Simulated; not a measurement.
The gradient vanishes at this geometry of [Ti(OH)4]+.

```xyz
9

Ti    -0.0708    -0.1167     0.2079
O      1.1562    -0.2109    -1.2207
H      1.9643     0.3174    -1.3350
O      0.5808     0.3562     1.7343
H      0.7548     0.4022     2.6798
O     -0.4364     1.3797    -0.8791
H     -0.9156     1.3869    -1.7249
O     -1.2217    -1.4009     0.1367
H     -1.8116    -2.1141     0.4010
```
Charge +1, spin multiplicity 2.

Problem. A frequency calculation with PBE0/def2-TZVP, unrestricted follows. What does it show?

Solution. Minimum. Modes (cm⁻¹): 138, 163, 182, 189, 220, 230, 359, 377, 402, 422, 486, 556, 575, 653, 682, 879, 924, 3750, 3762, 3865, 3877. No other multiplicity that converged ends lower. At this point <S²> = 0.78.
